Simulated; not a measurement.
Cost against result

Saddle point of CH$_{8}$NOSi, doublet (SiNH₅ ([NH2][SiH3]) + CH₃O ([CH3][O]) → SiNH₄ ([NH2][SiH2]) + CH₄O ([CH3][OH]); bonds formed: H1–O4; bonds broken: H1–Si2), PBE0-D4/def2-TZVP structure:

```
12
angstrom
H -0.1323 0.1473 1.1262
Si 1.3286 0.4844 0.7343
N 1.7820 -0.0910 -0.8172
O -1.5475 -0.5277 1.0613
C -2.0023 -0.3098 -0.2184
H 2.2093 -0.1470 1.7513
H 1.4695 1.9650 0.7289
H 1.9077 -1.0756 -0.9858
H 1.4891 0.3907 -1.6512
H -2.9589 -0.8500 -0.2953
H -1.3420 -0.7337 -0.9896
H -2.2032 0.7474 -0.4444
```

Barriers are electronic and count from the start structure reached by relaxing down the imaginary mode. Spin–orbit coupling is left out.

Program: an electronic-structure code. Basis: as named in each row. Cores are frozen in the correlated methods; orbitals are unrestricted. B3LYP uses VWN-RPA correlation. Extrapolation: Hartree–Fock as exp(−7.88 √X), correlation as X^−2.97.

Times are rough, for one single point on 8 threads of a shared host (AMD EPYC 7B13).

The estimate by CCSD(T) at an estimated basis limit (MP2 extrapolated from triple and quadruple zeta, plus CCSD(T) − MP2 in triple zeta) is 30.4 kJ/mol.

```tsv
method	basis	time (s)	barrier (kJ/mol)	method less estimate
HF	STO-3G	under 1	60.1	29.7
PBE-D4	STO-3G	under 1	-14.1	-44.5
SPW92	def2-SVP	under 1	-16.5	-46.9
B3LYP-D4	6-31G	under 1	14.0	-16.3
PBE-D4	def2-SVP	under 1	3.7	-26.7
PBE0-D4	def2-SVP	1	22.9	-7.5
SPW92	def2-TZVPP	2	-20.3	-50.7
BLYP-D4	def2-TZVPP	2	5.3	-25.1
PBE-D4	def2-TZVPP	2	0.2	-30.2
B3LYP-D4	def2-TZVPP	3	18.3	-12.1
wB97M-V	def2-SVP	4	33.6	3.3
r2SCAN-D4	def2-TZVPP	4	12.2	-18.2
PBE0-D4	def2-TZVPP	4	18.9	-11.5
CAM-B3LYP-D4	def2-TZVPP	4	25.6	-4.7
r2SCAN0-D4	def2-TZVPP	6	26.3	-4.1
B2PLYP	def2-TZVPP	6	26.9	-3.5
RPA on PBE	def2-TZVPP	6	29.6	-0.8
BHLYP-D4	def2-TZVPP	6	37.9	7.5
PBE-QIDH	def2-TZVPP	6	32.3	2.0
B97M-V	def2-TZVPP	6	19.9	-10.5
CCSD(T)	def2-SVP	8	44.3	13.9
wB97X-V	def2-TZVPP	12	29.8	-0.6
wB97M-V	def2-TZVPP	13	30.0	-0.4
MP2	def2-QZVPP	20	35.8	5.4
CCSD(T)	def2-TZVPP	190	33.1	2.7
```

All methods are single points on the PBE0-D4 structures; a negative value means that the method puts the saddle structure below the start.

No T1 diagnostic of these runs exceeds 0.021. ⟨S²⟩ of the unrestricted Hartree–Fock references: 0.76 to 0.77 (a pure state has 0.75).

Radical steps of this kind take place in plasma deposition and etching.

Labels in which every atom is bracketed show which atoms are joined, not bond orders.
